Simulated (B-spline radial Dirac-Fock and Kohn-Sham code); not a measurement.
These are calculated numbers from a radial atomic solver; the model is ΔSCF Dirac-Fock with Breit, self-energy and vacuum polarisation, finite nucleus, configuration average. Free neutral atoms.

Task: Order these X-ray lines by photon energy, lowest first.
A. Fm Lβ7
B. Ac Lγ2
C. Ac Lβ7
D. Rn Lγ3
E. Pu Lβ4
F. Sb Kβ2'

Result: C (15591.5 eV), D (17257.4 eV), E (17555.7 eV), B (18731.1 eV), A (20409.3 eV), F (30383.4 eV).
